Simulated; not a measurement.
Redistribution: C4H9Br + CHF3O → C4H10O + CBrF3

Species: C4H9Br (2-bromo-2-methylpropane) `CC(C)(C)Br`, singlet; CHF3O `OC(F)(F)F`, singlet; C4H10O (tert-butanol) `CC(C)(C)O`, singlet; CBrF3 `FC(F)(F)Br`, singlet. The partners trade Br for OH; both sit on C, so the bond types are kept.

Shapes, held fixed at every level: PBE0-D4/def2-TZVP. Flexible molecules stand in one conformer, not always the lowest. Programs: an electronic-structure code. Electronic energies: no zero-point or thermal term.

```tsv
level	kind	ΔE (kJ/mol)	less CCSD(T)/def2-TZVPP
HF/def2-TZVPP	Hartree–Fock	+97.4	+10.6
r2SCAN-D4/def2-TZVPP	meta-GGA	+78.4	-8.4
PBE0-D4/def2-TZVPP	global hybrid	+81.6	-5.2
wB97M-V/def2-TZVPP	range-separated hybrid	+79.7	-7.1
B2PLYP/def2-TZVPP	double hybrid	+80.6	-6.2
MP2/def2-SVP	perturbation theory	+104.4	+17.6
MP2/def2-TZVPP	perturbation theory	+92.3	+5.5
CCSD(T)/def2-TZVPP	coupled cluster or CI	+86.8	0.0
```

The highest level, CCSD(T)/def2-TZVPP, gives ΔE = +86.8 kJ/mol; the levels span +78.4 to +104.4. The column of differences is taken from that level and isn't an error. No measured value is set beside it here. Relativity is left out for Br. Outer-core shells of Br are correlated, in sets that cover them unevenly.

Run times: 27 timed runs behind this (inputs of 5 to 15 atoms) took 1.4 s to 17 min of wall time each (median 6 s), on 2 to 4 threads of various AMD EPYC and Arm Neoverse processors (where recorded), plus one NVIDIA H100 GPU for 7 of the runs. Some hosts and some GPUs were shared, and the program was a development build.
